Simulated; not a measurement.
Reactions of `C[N]([GeH3])[SiH2]O`.

Gas-phase electronic energies from the program, PBE0-D4/def2-TZVP geometries. CCSD(T)/CBS is the MP2 limit (def2-TZVPP, def2-QZVPP) plus CCSD(T) − MP2 in def2-TZVPP, frozen cores. This one scheme is used for every species. DFT in def2-TZVPP. For Ge, Se outer-core shells are correlated without core-valence functions, which leaves a few kJ/mol of doubt a bond. Scalar relativity is left out up to krypton. Each species was taken in one conformer, which may not be the lowest.

```csv
reaction,ωB97M-V (kcal/mol),CCSD(T)/CBS(def2) (kcal/mol)
`C[N]([GeH3])[SiH2]O` + `CN[SiH2]O` → `CN([SiH2]O)[SiH2]O` + `C[NH][GeH3]`,1.7,1.9
`C[N]([GeH3])[SiH2]O` + `PS` → `O[SiH2]PS` + `C[NH][GeH3]`,13.3,13.0
`C[N]([GeH3])[SiH2]O` + `O=C[SeH]` → `O=C[Se][GeH3]` + `CN[SiH2]O`,-14.4,-13.9
`C[N]([GeH3])[SiH2]O` + `O[SiH2]O[SiH2]F` → `O[SiH2][O][GeH3]` + `CN([SiH2]O)[SiH2]F`,4.2,5.3
`C[N]([GeH3])[SiH2]O` + `OPO` → `O[P](O)[GeH3]` + `CN[SiH2]O`,0.5,1.8
`C[N]([GeH3])[SiH2]O` + H–F → `[F][GeH3]` + `CN[SiH2]O`,-12.1,-8.9
`C[N]([GeH3])[SiH2]O` + `C[SiH2][SiH2]S` → `S[SiH2][SiH2][GeH3]` + `CN(C)[SiH2]O`,12.3,12.3
```

Largest T1 diagnostic: 0.015, for `O=C[SeH]`.

Wall-clock times of runs on species here: PBE0-D4/def2-TZVP vibrational analysis (14 runs), 1.2 s to 4 min each. They ran on 2 to 4 threads of various AMD EPYC, Arm Neoverse and Intel Xeon processors (where recorded), plus one NVIDIA H100 GPU for one of the runs. Some shared hosts and GPUs; development build.
